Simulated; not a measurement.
Reactions of `NB(S)O[SiH3]`.

Program: an electronic-structure code. Geometries: PBE0-D4/def2-TZVP. ΔE: electronic, gas phase. CBS: MP2 limit from def2 TZ/QZ plus the TZ coupled-cluster correction, frozen cores. This one scheme is used for every species. Each species was taken in one conformer, which may not be the lowest.

Problem. Order these by ΔE at CCSD(T)/CBS, lowest first. (Estimate.)
A. `NB(S)O[SiH3]` + NH₃ → `NB(N)S` + `O[SiH3]`
B. `NB(S)O[SiH3]` + `CCl` → `NB(S)Cl` + `CO[SiH3]`
C. `NB(S)O[SiH3]` + `C=C(F)Cl` → `NB(F)S` + `C=C(Cl)O[SiH3]`
D. `NB(S)O[SiH3]` + H₂O → `NB(O)O[SiH3]` + H₂S
E. `NB(S)O[SiH3]` + CH₄ → `CB(S)O[SiH3]` + NH₃
F. `NB(S)O[SiH3]` + H–F → `NB(F)S` + `O[SiH3]`

Solution. D (-12.9 kcal/mol), C (-8.1 kcal/mol), F (-2.8 kcal/mol), A (+8.4 kcal/mol), B (+14.7 kcal/mol), E (+23.3 kcal/mol).

Largest T1 diagnostic: 0.012, for `CB(S)O[SiH3]`.

Wall-clock times of runs on species here: PBE0-D4/def2-TZVP vibrational analysis (14 runs), 0.8 s to 3.1 min each. They ran on 2 to 4 threads of various AMD EPYC, Arm Neoverse and Intel Xeon processors (where recorded), plus one NVIDIA H100 GPU for one of the runs. Some shared hosts and GPUs; development build.
